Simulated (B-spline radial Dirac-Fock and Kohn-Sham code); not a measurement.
## X-ray form factors of lawrencium in several charge states

Method: configuration-average Dirac-Fock orbitals. Computed with a radial B-spline solver.

Configurations: Lr²⁰⁺ [Xe] 4f14 5d10 5f3 6s2; Lr²¹⁺ [Xe] 4f14 5d10 5f2 6s2; Lr²³⁺ [Xe] 4f14 5d10 5f1 6s1; Lr²⁴⁺ [Xe] 4f14 5d10 5f1; Lr²⁵⁺ [Xe] 4f14 5d10; Lr²⁷⁺ [Xe] 4f14 5d8. The first column is f₀ of Lr²⁰⁺, the others are differences from it.

```csv
s (Å⁻¹),Lr²⁰⁺,Δ Lr²¹⁺,Δ Lr²³⁺,Δ Lr²⁴⁺,Δ Lr²⁵⁺,Δ Lr²⁷⁺
0,83.000,-1.000,-3.000,-4.000,-5.000,-7.000
0.1,81.886,-0.942,-2.808,-3.731,-4.682,-6.602
0.2,78.732,-0.784,-2.290,-3.010,-3.826,-5.522
0.3,74.043,-0.570,-1.599,-2.053,-2.678,-4.044
0.4,68.476,-0.350,-0.909,-1.111,-1.527,-2.517
0.5,62.668,-0.165,-0.358,-0.376,-0.602,-1.225
0.7,52.065,+0.039,+0.158,+0.247,+0.264,+0.188
0.9,43.880,+0.064,+0.135,+0.145,+0.217,+0.354
1.1,37.813,+0.022,0.000,-0.048,-0.017,+0.100
1.4,31.044,-0.026,-0.067,-0.084,-0.112,-0.133
```
